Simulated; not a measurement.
Reactions of CH₈SeSi₂ (`C[SiH]([SiH3])[SeH]`).

Gas-phase electronic energies from the program, PBE0-D4/def2-TZVP geometries. CCSD(T)/CBS adds triple-zeta CCSD(T) − MP2 to the extrapolated MP2 energy (def2 sets, frozen cores). This one scheme is used for every species. Functionals use def2-TZVPP. def2 core potentials past Kr. For As, Ge, I, Se, Sn outer-core shells are correlated without core-valence functions, which leaves a few kJ/mol of doubt a bond. Scalar relativity is left out up to krypton. One conformer a species, not always the lowest. Close contacts that the SMILES don't draw, and that count in the energies: H···Al 1.96 Å in `C[SiH]([SiH3])[S][AlH2]`; Cl···B 2.22 Å in `B[SiH2]CCl`.

```json
{"reaction": "`C[SiH]([SiH3])[SeH]` + `[NH2][Al]([NH2])[NH2]` → `N[SiH]([SiH3])[SeH]` + `[CH3][Al]([NH2])[NH2]`", "MP2/CBS(def2) (kcal/mol)": "8.5", "PBE0-D4 (kcal/mol)": "7.5", "ωB97M-V (kcal/mol)": "7.3"}
{"reaction": "`C[SiH]([SiH3])[SeH]` + `[AlH2][S][SnH3]` → `C[SiH]([SiH3])[S][AlH2]` + `[SeH][SnH3]`", "MP2/CBS(def2) (kcal/mol)": "-3.2", "PBE0-D4 (kcal/mol)": "-4.9", "ωB97M-V (kcal/mol)": "-3.7"}
{"reaction": "`C[SiH]([SiH3])[SeH]` + `[BH2][GeH2][OH]` → `B[SiH](C)[SiH3]` + `[OH][GeH2][SeH]`", "MP2/CBS(def2) (kcal/mol)": "2.4", "PBE0-D4 (kcal/mol)": "-0.5", "ωB97M-V (kcal/mol)": "0.6"}
{"reaction": "`C[SiH]([SiH3])[SeH]` + `C=NBI` → `C=NB[SeH]` + `C[SiH]([SiH3])I`", "MP2/CBS(def2) (kcal/mol)": "-5.6", "PBE0-D4 (kcal/mol)": "-5.3", "ωB97M-V (kcal/mol)": "-5.4"}
{"reaction": "`C[SiH]([SiH3])[SeH]` + `[NH2][AlH2]` → `C[SiH]([SiH3])[NH][AlH2]` + H₂Se", "MP2/CBS(def2) (kcal/mol)": "4.9", "PBE0-D4 (kcal/mol)": "4.6", "ωB97M-V (kcal/mol)": "2.9"}
{"reaction": "`C[SiH]([SiH3])[SeH]` → `[SiH3]C[SiH2][SeH]`", "MP2/CBS(def2) (kcal/mol)": "-1.6", "PBE0-D4 (kcal/mol)": "2.0", "ωB97M-V (kcal/mol)": "-1.3"}
{"reaction": "`C[SiH]([SiH3])[SeH]` + `CNC[AsH2]` → `CNC[SeH]` + `C[SiH]([SiH3])[AsH2]`", "MP2/CBS(def2) (kcal/mol)": "11.2", "PBE0-D4 (kcal/mol)": "9.3", "ωB97M-V (kcal/mol)": "10.4"}
{"reaction": "`C[SiH]([SiH3])[SeH]` + `B[SiH2]CCl` → `ClC[SiH2][SeH]` + `B[SiH](C)[SiH3]`", "MP2/CBS(def2) (kcal/mol)": "0.2", "PBE0-D4 (kcal/mol)": "0.5", "ωB97M-V (kcal/mol)": "-0.2"}
{"reaction": "`C[SiH]([SiH3])[SeH]` + CH₃OH → `CO[SiH](C)[SeH]` + SiH₄", "MP2/CBS(def2) (kcal/mol)": "-26.6", "PBE0-D4 (kcal/mol)": "-21.3", "ωB97M-V (kcal/mol)": "-26.5"}
{"reaction": "`C[SiH]([SiH3])[SeH]` + `FC([SiH3])S` → `FC(S)[SeH]` + `C[SiH]([SiH3])[SiH3]`", "MP2/CBS(def2) (kcal/mol)": "25.4", "PBE0-D4 (kcal/mol)": "21.8", "ωB97M-V (kcal/mol)": "24.3"}
```

**Question.** Give the CCSD(T)/CBS values in the same order. (Estimate.)

**Answer.** The program gave: 8.3, -2.9, 1.7, -5.3, 3.7, -0.3, 10.5, -0.9, -25.1, 23.8 kcal/mol.

Largest T1 diagnostic: 0.013, for `B[SiH](C)[SiH3]`.

Wall-clock times of runs on species here (3 to 15 atoms): PBE0-D4/def2-TZVPP single point (28 runs), 0.45 to 7 s each on 2 to 4 threads, plus one NVIDIA H100 GPU for 2 of the runs; B97M-V/def2-TZVPP single point (19 runs), 2 to 18 s each on 2 to 4 threads; wB97M-V/def2-TZVPP single point (28 runs), 1.8 to 23 s each on 2 to 4 threads, plus one NVIDIA H100 GPU for 2 of the runs; PBE0-D4/def2-TZVP relaxation (28 runs), 2 s to 1.8 min each on 2 to 4 threads, plus one NVIDIA H100 GPU for 2 of the runs; CCSD(T)/def2-TZVPP single point (28 runs), 1 s to 17 min each on 2 to 4 threads, plus one NVIDIA H100 GPU for 2 of the runs; PBE0-D4/def2-TZVP vibrational analysis (19 runs), 4.5 s to 4.3 min each on 2 to 4 threads. They ran on various AMD EPYC, Arm Neoverse and Intel Xeon processors (where recorded). Some hosts and some GPUs were shared, and the program was a development build.
